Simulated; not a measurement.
Q: The mean radii <r> (bohr) of the occupied orbitals of an atom or ion are listed with their occupations. Method: non-relativistic Kohn-Sham, PBE, spin-polarised, spherical densities, point nucleus; computed with a radial shooting solver on a logarithmic mesh with Libxc functionals.

orbital  occ.      <r>
1s up       1  0.01453
1s down     1  0.01453
2s up       1  0.06052
2s down     1  0.06052
2p up       3  0.05096
2p down     3  0.05096
3s up       1   0.1493
3s down     1   0.1493
3p up       3   0.1411
3p down     3   0.1411
3d up       5   0.1217
3d down     5   0.1217
4s up       1   0.3117
4s down     1   0.3117
4p up       3   0.3092
4p down     3   0.3092
4d up       5   0.3015
4d down     5   0.3015
4f up       7   0.2813
4f down     7   0.2813
5s up       1   0.6231
5s down     1   0.6231
5p up       3   0.6426
5p down     3   0.6424
5d up       5   0.6930
5d down     5   0.6926
6s up       1    1.370
5f up       7   0.8724
5f down     7   0.8698
6p up       3    1.505
6p down     3    1.508
7s up       1    3.143
7s down     1    3.132
6f up       1    4.360

Name the element and its charge. Open shells, if any, are filled with parallel spins first.

A: Z = 104, rutherfordium, charge +2: Rf2+ in [Xe] 4f14 5d10 5f14 6s1 6p6 7s2 6f1. The 1s radius gives Z: for a bare nucleus <r> = 1.5/Z, 0.01442 bohr for Z = 104, and screening makes it slightly larger (0.01453 here). The occupations add up to 102, and the charge is Z minus that.

Time and hardware: the run behind this took 0.28 s (wall time) on one thread (processor not recorded).
